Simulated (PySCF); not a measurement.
Molfile (atoms numbered from 1):
```
C6H14NOP
     RDKit          3D

 23 23  0  0  0  0  0  0  0  0999 V2000
   -2.4015   -0.8991    1.0145 C   0  0  0  0  0  0  0  0  0  0  0  0
   -1.2193    0.0349    0.8366 C   0  0  2  0  0  0  0  0  0  0  0  0
   -1.5470    1.3290    0.0538 C   0  0  0  0  0  0  0  0  0  0  0  0
   -0.8020    1.0376   -1.2663 C   0  0  0  0  0  0  0  0  0  0  0  0
   -0.0813   -0.5217   -0.5531 P   0  0  2  0  0  5  0  0  0  0  0  0
   -0.3389   -1.7952   -1.2226 O   0  0  0  0  0  0  0  0  0  0  0  0
    1.5356   -0.2872   -0.2109 N   0  0  0  0  0  0  0  0  0  0  0  0
    2.0090    0.8606    0.5214 C   0  0  0  0  0  0  0  0  0  0  0  0
    2.4759   -1.3745   -0.3424 C   0  0  0  0  0  0  0  0  0  0  0  0
   -2.8389   -1.1314    0.0456 H   0  0  0  0  0  0  0  0  0  0  0  0
   -2.0784   -1.8340    1.4678 H   0  0  0  0  0  0  0  0  0  0  0  0
   -3.1619   -0.4449    1.6492 H   0  0  0  0  0  0  0  0  0  0  0  0
   -0.7473    0.2275    1.8020 H   0  0  0  0  0  0  0  0  0  0  0  0
   -1.1583    2.2171    0.5528 H   0  0  0  0  0  0  0  0  0  0  0  0
   -2.6185    1.4642   -0.0871 H   0  0  0  0  0  0  0  0  0  0  0  0
   -0.1170    1.8178   -1.5898 H   0  0  0  0  0  0  0  0  0  0  0  0
   -1.4724    0.8038   -2.0921 H   0  0  0  0  0  0  0  0  0  0  0  0
    1.2208    1.6065    0.5824 H   0  0  0  0  0  0  0  0  0  0  0  0
    2.3174    0.5881    1.5371 H   0  0  0  0  0  0  0  0  0  0  0  0
    2.8708    1.3000    0.0097 H   0  0  0  0  0  0  0  0  0  0  0  0
    2.8307   -1.7208    0.6343 H   0  0  0  0  0  0  0  0  0  0  0  0
    3.3397   -1.0558   -0.9330 H   0  0  0  0  0  0  0  0  0  0  0  0
    1.9780   -2.1955   -0.8542 H   0  0  0  0  0  0  0  0  0  0  0  0
  1  2  1  0
  2  3  1  0
  3  4  1  0
  4  5  1  0
  5  6  2  0
  5  7  1  1
  7  8  1  0
  7  9  1  0
  5  2  1  0
  1 10  1  0
  1 11  1  0
  1 12  1  0
  2 13  1  1
  3 14  1  0
  3 15  1  0
  4 16  1  0
  4 17  1  0
  8 18  1  0
  8 19  1  0
  8 20  1  0
  9 21  1  0
  9 22  1  0
  9 23  1  0
M  END
```

Method: geometry from GFN2-xTB, GIAO PBE0/pcSseg-1 shieldings, in PySCF (non-relativistic Hamiltonian, averaged over atoms made equivalent by symmetry, fast rotation or ring inversion, isolated molecule, one conformer).

Q: Predict the 2D correlation tables (HSQC, COSY, HMBC).

A: 

HSQC (one-bond C–H):
| δH | δC |
| --- | --- |
| 2.98 (H17) | 42.2 (C4) |
| 2.92 (H13) | 54.0 (C2) |
| 2.70 (H18/H19/H20/H21/H22/H23) | 34.9 (C8/C9) |
| 2.57 (H16) | 42.2 (C4) |
| 1.66 (H14) | 20.2 (C3) |
| 1.36 (H10/H11/H12) | 17.5 (C1) |
| 1.19 (H15) | 20.2 (C3) |

COSY cross peaks (H two or three bonds apart, from the bond graph; peaks can be absent where the dihedral angle is near 90°):
| δH | δH |
| --- | --- |
| 2.98 (H17) | 2.57 (H16) |
| 2.98 (H17) | 1.66 (H14) |
| 2.98 (H17) | 1.19 (H15) |
| 2.92 (H13) | 1.66 (H14) |
| 2.92 (H13) | 1.36 (H10/H11/H12) |
| 2.92 (H13) | 1.19 (H15) |
| 2.57 (H16) | 1.66 (H14) |
| 2.57 (H16) | 1.19 (H15) |
| 1.66 (H14) | 1.19 (H15) |

HMBC (two and three bonds, from the bond graph; two-bond peaks within aromatic rings are usually weak or absent):
| δH | δC |
| --- | --- |
| 2.98 (H17) | 54.0 (C2), 20.2 (C3) |
| 2.92 (H13) | 42.2 (C4), 20.2 (C3), 17.5 (C1) |
| 2.70 (H18/H19/H20/H21/H22/H23) | 34.9 (C8/C9) |
| 2.57 (H16) | 54.0 (C2), 20.2 (C3) |
| 1.66 (H14) | 54.0 (C2), 42.2 (C4), 17.5 (C1) |
| 1.36 (H10/H11/H12) | 54.0 (C2), 20.2 (C3) |
| 1.19 (H15) | 54.0 (C2), 42.2 (C4), 17.5 (C1) |

Shifts are taken against calculated references (same method and geometry level): TMS for 1H (σ = 31.72 ppm) and 13C (σ = 186.93 ppm).

Short H···H contacts in this conformer between protons four or more bonds apart (candidates for NOE cross peaks, intensity ∝ r⁻⁶): H14···H18 2.46 Å, H16···H18 2.56 Å, H10···H15 2.61 Å, H13···H18 2.69 Å.

Shifts are as computed. Against solution values, carbons near 30 ppm lie about +3 ppm off and those near 130 ppm about +5 ppm (rms about the fit 2.1 ppm; single classes can miss by 10 ppm). Of 16 compounds with measured shifts, 5 miss one by over three times the rms of a fit or turn the order of signals round; such compounds aren't used in these exercises. Signals without a measured value on file couldn't be tested in this way; 1H shifts scatter by 0.2 ppm about their fit, and single ones miss by 0.5 ppm.

The PBE0/pcSseg-1 NMR shielding run behind this (23 atoms in its input) took 2.4 min of wall time on one thread (processor not recorded).
